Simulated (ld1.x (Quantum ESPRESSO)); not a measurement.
## Po: PAW pseudisation with BLYP, fully relativistic reference atom.

Input for ld1.x (Quantum ESPRESSO) 7.5:

```
&input
   title='Po', zed=84., rel=2, dft='BLYP', iswitch=3,
   config='[Xe] 4f14 5d10 6s2 6p4', rel_dist='average',
   nld=3, rlderiv=2.40, eminld=-3.0, emaxld=5.0, deld=0.02
 /
 &inputp
   pseudotype=3, lpaw=.true., tm=.true., lloc=-1, rcloc=2.10,
   nlcc=.true., rcore=1.75,
   which_augfun='PSQ', rmatch_augfun=1.95,
   file_pseudopw='Po.UPF', file_wfcaegen='ae.wfc', file_wfcncgen='nc.wfc', file_beta='beta', file_chi='chi', file_wfcusgen='us.wfc'
 /
4
6S  1  0   2.00   0.00  1.85  2.05  0.0
6S  1  0   0.00   1.15  1.85  2.05  0.0
6P  2  1   4.00   0.00  1.80  2.20  0.0
6P  2  1   0.00   0.65  1.80  2.20  0.0
 &test
   configts(1)='6s2 6p4'
 /
```

Command:

```bash
ld1.x < Po.in > Po.out
```

Resulting log (shortened: banner, matrices, multipoles, cross overlaps and the repeated all-electron block are left out):

```
Program LD1 v.7.5
     --------------------------- All-electron run ----------------------------

     Po
     dirac relativistic calculation

     atomic number is 84.00
     dft =BLYP   lsd =0 sic =0 latt =0  beta=0.20 tr2=1.0E-14
     Exchange-correlation= BLYP
                           (   1   3   1   3   0   0   0)
     mesh =1283 r(mesh) =  98.90732 a.u. xmin = -7.00 dx = 0.01250
     1 Ry =  13.60569312 eV, c = 137.03599908

     n l j   nl                  e(Ry)          e(Ha)          e(eV)
     Spin orbit split results
     1 0 0.5 1S 1( 2.00)     -6844.3810     -3422.1905    -93122.5472
     2 0 0.5 2S 1( 2.00)     -1234.1012      -617.0506    -16790.8016
     2 1 0.5 2P 1( 2.00)     -1186.0918      -593.0459    -16137.6012
     2 1 1.5 2P 1( 4.00)     -1005.4541      -502.7271    -13679.9000
     3 0 0.5 3S 1( 2.00)      -299.4316      -149.7158     -4073.9750
     3 1 0.5 3P 1( 2.00)      -277.7541      -138.8770     -3779.0364
     3 1 1.5 3P 1( 4.00)      -237.1698      -118.5849     -3226.8589
     4 0 0.5 4S 1( 2.00)       -69.5931       -34.7965      -946.8620
     4 1 0.5 4P 1( 2.00)       -60.1324       -30.0662      -818.1429
     4 1 1.5 4P 1( 4.00)       -50.0614       -25.0307      -681.1198
     3 2 1.5 3D 1( 4.00)      -201.8418      -100.9209     -2746.1974
     3 2 2.5 3D 1( 6.00)      -193.2743       -96.6372     -2629.6314
     5 0 0.5 5S 1( 2.00)       -12.5720        -6.2860      -171.0501
     5 1 0.5 5P 1( 2.00)        -9.2418        -4.6209      -125.7409
     5 1 1.5 5P 1( 4.00)        -7.2418        -3.6209       -98.5298
     4 2 1.5 4D 1( 4.00)       -34.7241       -17.3621      -472.4458
     4 2 2.5 4D 1( 6.00)       -32.8459       -16.4230      -446.8917
     4 3 2.5 4F 1( 6.00)       -12.8965        -6.4482      -175.4653
     4 3 3.5 4F 1( 8.00)       -12.4571        -6.2285      -169.4874
     5 2 1.5 5D 1( 4.00)        -2.5620        -1.2810       -34.8584
     5 2 2.5 5D 1( 6.00)        -2.3091        -1.1545       -31.4169
     6 0 0.5 6S 1( 2.00)        -1.2266        -0.6133       -16.6894
     6 1 0.5 6P 1( 1.33)        -0.5347        -0.2673        -7.2749
     6 1 1.5 6P 1( 2.67)        -0.3567        -0.1783        -4.8528
     Averaged results
     1 0     1S 1( 2.00)     -6844.3810     -3422.1905    -93122.5472
     2 0     2S 1( 2.00)     -1234.1012      -617.0506    -16790.8016
     2 1     2P 1( 6.00)     -1065.6667      -532.8333    -14499.1338
     3 0     3S 1( 2.00)      -299.4316      -149.7158     -4073.9750
     3 1     3P 1( 6.00)      -250.6979      -125.3489     -3410.9180
     4 0     4S 1( 2.00)       -69.5931       -34.7965      -946.8620
     4 1     4P 1( 6.00)       -53.4184       -26.7092      -726.7942
     3 2     3D 1(10.00)      -196.7013       -98.3507     -2676.2578
     5 0     5S 1( 2.00)       -12.5720        -6.2860      -171.0501
     5 1     5P 1( 6.00)        -7.9085        -3.9542      -107.6002
     4 2     4D 1(10.00)       -33.5972       -16.7986      -457.1134
     4 3     4F 1(14.00)       -12.6454        -6.3227      -172.0494
     5 2     5D 1(10.00)        -2.4103        -1.2051       -32.7935
     6 0     6S 1( 2.00)        -1.2266        -0.6133       -16.6894
     6 1     6P 1( 4.00)        -0.4160        -0.2080        -5.6601

     final scf error:  7.8E-15 reached in  32 iterations

     Etot =  -44497.774538 Ry,  -22248.887269 Ha, -605423.065024 eV

     Ekin =   52306.979022 Ry,   26153.489511 Ha,  711672.704764 eV
     Encl = -113041.271885 Ry,  -56520.635943 Ha,-1538004.855506 eV
     Eh   =   17053.014109 Ry,    8526.507055 Ha,  232018.076796 eV
     Exc  =    -816.495784 Ry,    -408.247892 Ha,  -11108.991078 eV

     normalization and overlap integrals

     s(1S/1S) =  1.000000  <r> =   0.0155  <r2> =    0.0003  r(max) =   0.0095
     s(2S/2S) =  1.000000  <r> =   0.0646  <r2> =    0.0050  r(max) =   0.0554
     s(2P/2P) =  1.000000  <r> =   0.0529  <r2> =    0.0035  r(max) =   0.0410
     s(2P/2P) =  1.000000  <r> =   0.0621  <r2> =    0.0047  r(max) =   0.0483
     s(3S/3S) =  1.000000  <r> =   0.1681  <r2> =    0.0325  r(max) =   0.1563
     s(3P/3P) =  1.000000  <r> =   0.1587  <r2> =    0.0294  r(max) =   0.1450
     s(3P/3P) =  1.000000  <r> =   0.1754  <r2> =    0.0357  r(max) =   0.1603
     s(4S/4S) =  1.000000  <r> =   0.3699  <r2> =    0.1546  r(max) =   0.3479
     s(4P/4P) =  1.000000  <r> =   0.3704  <r2> =    0.1563  r(max) =   0.3479
     s(4P/4P) =  1.000000  <r> =   0.4053  <r2> =    0.1867  r(max) =   0.3797
     s(3D/3D) =  1.000000  <r> =   0.1521  <r2> =    0.0272  r(max) =   0.1248
     s(3D/3D) =  1.000000  <r> =   0.1571  <r2> =    0.0288  r(max) =   0.1296
     s(5S/5S) =  1.000000  <r> =   0.8097  <r2> =    0.7343  r(max) =   0.7552
     s(5P/5P) =  1.000000  <r> =   0.8592  <r2> =    0.8314  r(max) =   0.7840
     s(5P/5P) =  1.000000  <r> =   0.9471  <r2> =    1.0105  r(max) =   0.8665
     s(4D/4D) =  1.000000  <r> =   0.4080  <r2> =    0.1922  r(max) =   0.3703
     s(4D/4D) =  1.000000  <r> =   0.4190  <r2> =    0.2025  r(max) =   0.3797
     s(4F/4F) =  1.000000  <r> =   0.4262  <r2> =    0.2163  r(max) =   0.3309
     s(4F/4F) =  1.000000  <r> =   0.4322  <r2> =    0.2223  r(max) =   0.3351
     s(5D/5D) =  1.000000  <r> =   1.1539  <r2> =    1.5346  r(max) =   0.9818
     s(5D/5D) =  1.000000  <r> =   1.1943  <r2> =    1.6461  r(max) =   1.0067
     s(6S/6S) =  1.000000  <r> =   2.0571  <r2> =    4.7842  r(max) =   1.7890
     s(6P/6P) =  1.000000  <r> =   2.5477  <r2> =    7.4828  r(max) =   2.1047
     s(6P/6P) =  1.000000  <r> =   2.9735  <r2> =   10.2590  r(max) =   2.3850

     ------------------------ End of All-electron run ------------------------

     --------------------- Generating PAW atomic setup --------------------

      Generating local potential from pseudized AE potential:
      Matching radius rcloc =   2.1000

      Local pseudo, rcloc= 2.105 Estimated cut-off energy=     5.69 Ry

      Computing core charge for nlcc:

       r > 1.77 : true rho core
       r < 1.77 : rho core = a sin(br)/r    a=   4.30  b=   1.53

      Integrated core pseudo-charge :   6.33

     Fully relativistic calculation: |psi|^2

     Wfc 6S LC norm =  0.99986704 SC norm =  0.00013024 missing  0.00000272
     Speed at rcutus      0.724 a.u.,  v/c =  0.005280,  (v/c)^2 =  0.00002788

     Wfc 6P LC norm =  0.99991556 SC norm =  0.00008409 missing  0.00000034
     Speed at rcutus      0.768 a.u.,  v/c =  0.005603,  (v/c)^2 =  0.00003139

     Wfc 6P LC norm =  0.99993920 SC norm =  0.00005498 missing  0.00000582
     Speed at rcutus      0.748 a.u.,  v/c =  0.005462,  (v/c)^2 =  0.00002983
      Wfc-us  6S rcutus= 2.053  Estimated cut-off energy=    11.21 Ry
      Wfc-us  6S rcutus= 2.053  Estimated cut-off energy=    16.45 Ry
      Wfc-us  6P rcutus= 2.213  Estimated cut-off energy=    15.49 Ry
      Wfc-us  6P rcutus= 2.213  Estimated cut-off energy=    15.00 Ry
      Wfc-us  6P rcutus= 2.213  Estimated cut-off energy=    17.86 Ry
      Wfc-us  6P rcutus= 2.213  Estimated cut-off energy=    16.48 Ry

     Required augmentation: PSQ   radius:    1.950000

     Q pseudized with Bessel functions
     Expected ecutrho=      74.2448 due to l1=  1   l2=  1

     Estimated PAW energy = -827.374399 Ryd

     ------------------- End of pseudopotential generation -------------------

     Computing logarithmic derivative in   2.39996
     Computing logarithmic derivative in   2.39996
     Computing the partial wave expansion
     R is outside the sphere for l=    0 j= 0.50
     R is outside the sphere for l=    0 j= 0.50
     R is outside the sphere for l=    1 j= 0.50
     R is outside the sphere for l=    1 j= 0.50
     R is outside the sphere for l=    1 j= 1.50
     R is outside the sphere for l=    1 j= 1.50

     ---------------------- Testing the pseudopotential ----------------------

     Po
     dirac relativistic calculation

     atomic number is 84.00   valence charge is  6.00
     dft = SLA  LYP  B88  BLYP   lsd =0 sic =0 latt =0  beta=0.20 tr2=1.0E-14
     mesh =1283 r(mesh) =  98.90732 xmin = -7.00 dx = 0.01250

     n l  j  nl             e AE (Ry)       e PS (Ry)    De AE-PS (Ry)
     1 0 0.5 6S   1( 2.00)       -1.22665       -1.22665        0.00000
     2 1 0.5 6P   1( 1.33)       -0.53469       -0.53469       -0.00000
     2 1 1.5 6P   1( 2.67)       -0.35667       -0.35667        0.00000

     eps = 8.0E-15  iter = 56

     Etot =  -44497.774538 Ry,  -22248.887269 Ha, -605423.065024 eV
     Etotps =  -827.374411 Ry,    -413.687206 Ha,  -11257.002338 eV

     Ekin =      44.501389 Ry,      22.250695 Ha,     605.472245 eV
     Encl =     -68.083991 Ry,     -34.041996 Ha,    -926.329890 eV
     Ehrt =      12.703983 Ry,       6.351992 Ha,     172.846500 eV
     Ecxc =    -816.495793 Ry,    -408.247896 Ha,  -11108.991192 eV
     (Ecc =      -6.263109 Ry,      -3.131554 Ha,     -85.213938 eV)

     ---------------------- End of pseudopotential test ----------------------
```

Generation and configuration tests took about 8.3 s on one core of a shared server CPU.

Transferability test of the new file with ld1.x, input:

```
&input
   title='Po', zed=84., rel=2, dft='BLYP', iswitch=2,
   config='[Xe] 4f14 5d10 6s2 6p4', rel_dist='average'
 /
 &test
   file_pseudo='Po.UPF', nconf=8,
   configts(1)='6s2 6p4',
   configts(2)='6s2 6p3',
   configts(3)='6s2 6p2',
   configts(4)='6s2 6p1',
   configts(5)='6s0 6p6',
   configts(6)='6s2 6p0',
   configts(7)='6s2 6p3.5',
   configts(8)='6s1 6p4'
 /
```

```bash
ld1.x < Po.test.in > Po.test.out
```

Pseudopotential blocks of its output, shortened (energy terms left out; the distinct warnings before each block abridged to one line each):

```
     Warning: convergence not achieved
     ---------------------- Testing the pseudopotential ----------------------

     n l  j  nl             e AE (Ry)       e PS (Ry)    De AE-PS (Ry)
     1 0 0.5 6S   1( 2.00)       -1.22665       -1.22665        0.00000
     2 1 0.5 6P   1( 1.33)       -0.53469       -0.53469       -0.00000
     2 1 1.5 6P   1( 2.67)       -0.35667       -0.35667        0.00000

     eps = 6.2E-13  iter =201

     Etot =  -44497.774538 Ry,  -22248.887269 Ha, -605423.065023 eV
     Etotps =  -827.374411 Ry,    -413.687206 Ha,  -11257.002338 eV

     ---------------------- End of pseudopotential test ----------------------

          Warning: convergence not achieved
     ---------------------- Testing the pseudopotential ----------------------

     n l  j  nl             e AE (Ry)       e PS (Ry)    De AE-PS (Ry)
     1 0 0.5 6S   1( 2.00)       -1.81986       -1.82338        0.00351
     2 1 0.5 6P   1( 1.00)       -1.09584       -1.09802        0.00218
     2 1 1.5 6P   1( 2.00)       -0.88981       -0.89130        0.00149

     eps = 4.4E-11  iter =201

     Etot =  -44497.093709 Ry,  -22248.546855 Ha, -605413.801873 eV
     Etotps =  -826.692921 Ry,    -413.346460 Ha,  -11247.730183 eV
     dEtot_ae =       0.680829 Ry
     dEtot_ps =       0.681491 Ry,   Delta E=      -0.000662 Ry

     ---------------------- End of pseudopotential test ----------------------

          ---------------------- Testing the pseudopotential ----------------------

     n l  j  nl             e AE (Ry)       e PS (Ry)    De AE-PS (Ry)
     1 0 0.5 6S   1( 2.00)       -2.48341       -2.49470        0.01129  !
     2 1 0.5 6P   1( 0.67)       -1.72339       -1.73120        0.00781  !
     2 1 1.5 6P   1( 1.33)       -1.48793       -1.49382        0.00589  !

     eps = 5.5E-15  iter = 48

     Etot =  -44495.835911 Ry,  -22247.917956 Ha, -605396.688662 eV
     Etotps =  -825.431308 Ry,    -412.715654 Ha,  -11230.565066 eV
     dEtot_ae =       1.938627 Ry
     dEtot_ps =       1.943104 Ry,   Delta E=      -0.004477 Ry

     ---------------------- End of pseudopotential test ----------------------

          Warning: convergence not achieved
     ---------------------- Testing the pseudopotential ----------------------

     n l  j  nl             e AE (Ry)       e PS (Ry)    De AE-PS (Ry)
     1 0 0.5 6S   1( 2.00)       -3.19942       -3.22422        0.02480  !
     2 1 0.5 6P   1( 0.33)       -2.40147       -2.41990        0.01843  !
     2 1 1.5 6P   1( 0.67)       -2.13553       -2.15025        0.01472  !

     eps = 1.1E-12  iter =201

     Etot =  -44493.944315 Ry,  -22246.972157 Ha, -605370.952177 eV
     Etotps =  -823.528917 Ry,    -411.764459 Ha,  -11204.681727 eV
     dEtot_ae =       3.830224 Ry
     dEtot_ps =       3.845494 Ry,   Delta E=      -0.015270 Ry

     ---------------------- End of pseudopotential test ----------------------

          ---------------------- Testing the pseudopotential ----------------------

     n l  j  nl             e AE (Ry)       e PS (Ry)    De AE-PS (Ry)
     1 0 0.5 6S   1( 0.00)       -1.36340       -1.37159        0.00820  !
     2 1 0.5 6P   1( 2.00)       -0.63828       -0.64228        0.00400
     2 1 1.5 6P   1( 4.00)       -0.43745       -0.43940        0.00194

     eps = 5.9E-15  iter =  8

     Etot =  -44496.103696 Ry,  -22248.051848 Ha, -605400.332060 eV
     Etotps =  -825.697952 Ry,    -412.848976 Ha,  -11234.192947 eV
     dEtot_ae =       1.670842 Ry
     dEtot_ps =       1.676459 Ry,   Delta E=      -0.005617 Ry

     ---------------------- End of pseudopotential test ----------------------

          Warning: convergence not achieved
     ---------------------- Testing the pseudopotential ----------------------

     n l  j  nl             e AE (Ry)       e PS (Ry)    De AE-PS (Ry)
     1 0 0.5 6S   1( 2.00)       -3.95789       -4.00329        0.04540  !
     2 1 0.5 6P   1( 0.00)       -3.12129       -3.15675        0.03547  !
     2 1 1.5 6P   1( 0.00)       -2.82420       -2.85359        0.02939  !

     eps = 3.7E-12  iter =201

     Etot =  -44491.373852 Ry,  -22245.686926 Ha, -605335.979246 eV
     Etotps =  -820.935303 Ry,    -410.467652 Ha,  -11169.393807 eV
     dEtot_ae =       6.400687 Ry
     dEtot_ps =       6.439108 Ry,   Delta E=      -0.038422 Ry

     ---------------------- End of pseudopotential test ----------------------

          Warning: convergence not achieved
     ---------------------- Testing the pseudopotential ----------------------

     n l  j  nl             e AE (Ry)       e PS (Ry)    De AE-PS (Ry)
     1 0 0.5 6S   1( 2.00)       -1.51278       -1.51410        0.00132
     2 1 0.5 6P   1( 1.17)       -0.80549       -0.80624        0.00076
     2 1 1.5 6P   1( 2.33)       -0.61368       -0.61415        0.00047

     eps = 8.2E-12  iter =201

     Etot =  -44497.502016 Ry,  -22248.751008 Ha, -605419.357163 eV
     Etotps =  -827.101767 Ry,    -413.550884 Ha,  -11253.292829 eV
     dEtot_ae =       0.272523 Ry
     dEtot_ps =       0.272644 Ry,   Delta E=      -0.000121 Ry

     ---------------------- End of pseudopotential test ----------------------

          Warning: convergence not achieved
     ---------------------- Testing the pseudopotential ----------------------

     n l  j  nl             e AE (Ry)       e PS (Ry)    De AE-PS (Ry)
     1 0 0.5 6S   1( 1.00)       -1.89431       -1.90310        0.00879  !
     2 1 0.5 6P   1( 1.33)       -1.15501       -1.16033        0.00532  !
     2 1 1.5 6P   1( 2.67)       -0.93860       -0.94211        0.00351

     eps = 1.2E-12  iter =201

     Etot =  -44496.221122 Ry,  -22248.110561 Ha, -605401.929719 eV
     Etotps =  -825.817087 Ry,    -412.908544 Ha,  -11235.813865 eV
     dEtot_ae =       1.553416 Ry
     dEtot_ps =       1.557324 Ry,   Delta E=      -0.003908 Ry

     ---------------------- End of pseudopotential test ----------------------
```
